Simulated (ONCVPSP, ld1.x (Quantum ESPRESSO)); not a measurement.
## Hardness and transferability of assorted potentials

Generated with ld1.x 7.5 (TM, RRKJ, ultrasoft, PAW), atompaw 4.2 or ONCVPSP 4.0.1. The cutoff is in Ry: for ld1.x and atompaw files where the sum of valence levels is converged to 10 mRy in a Bessel basis, for ONCV files where the hardest occupied wave has 1 mHa per electron of residual kinetic energy. The error is the largest all-electron minus pseudo excitation energy over each file’s own four to seven test configurations (ionisations up to +4, promotions, holes and added fractions of an electron), all of which were solved. The labels leave out finer settings (local radius, basis sizes, second energies), which also bear on the numbers. Spin-polarised tests are not counted. The rows are a selection from randomly drawn settings: files with unsolved tests, undetermined cutoffs or missed reference levels are left out.

```csv
element,potential,cutoff (Ry),largest error (meV),bound ghosts
F,"ONCV, Wu-Cohen, scalar-relativistic, rc 0.70/0.95 (sp), local smoothed, core correction no, reference 2s2 2p3, qcut 7.2/17.8, projectors 2/2",420,+210,none
P,"PAW, PBE, non-relativistic, rc 1.75/1.50 (sp), local smoothed, core correction yes, reference 3s2 3p1",10,-69,none
Zn,"ONCV, LDA (Perdew-Wang 92), scalar-relativistic, rc 1.00/0.65/1.25 (spd), local smoothed, core correction yes, reference 3s2 3p6 3d10 4s2, qcut 15.5/13/13.1, projectors 2/2/2",184,+136,none
Nb,"RRKJ, PBE, scalar-relativistic, rc 2.35/3.95/2.60/3.20 (spdf), local s, core correction yes, reference 4d4 5s1 5p0",21,-1273,none
Hf,"ONCV, PBE, scalar-relativistic, rc 1.75/1.90/2.45 (spd), local smoothed, core correction yes, reference 5s2 5p6 5d2 6s1 6p1, qcut 7/5.7/6.2, projectors 3/2/1",41,-14,none
W,"TM, PBE, scalar-relativistic, rc 2.35/2.80/1.55 (spd), local s, core correction yes, reference 5d4 6s0 6p0",30,-164,none
Rn,"TM, LDA (PZ), scalar-relativistic, rc 1.75/2.22 (sp), local s, core correction no, reference 6s2 6p6",35,+107,none
```

(1) Fill in the row for Cl: ONCV, PBE, scalar-relativistic, rc 1.25/1.55 (sp), local smoothed, core correction yes, reference 3s2 3p5, qcut 5/4.3, projectors 2/2.

(2) Fill in the row for Al: ONCV, PBEsol, fully relativistic, rc 0.85/0.95 (sp), local smoothed, core correction yes, reference 2s2 2p6 3s1.75 3p1.25, qcut 15.7/14.8, projectors 2/2.

Results:

(1) cutoff 53 Ry, largest error +33 meV, bound ghosts: none.

(2) cutoff 167 Ry, largest error +0.9 meV, bound ghosts: none.

Time and hardware: 9 timed runs behind this took 2.3 to 8 s of wall time each (median 3.7 s), on one thread (processor not recorded).
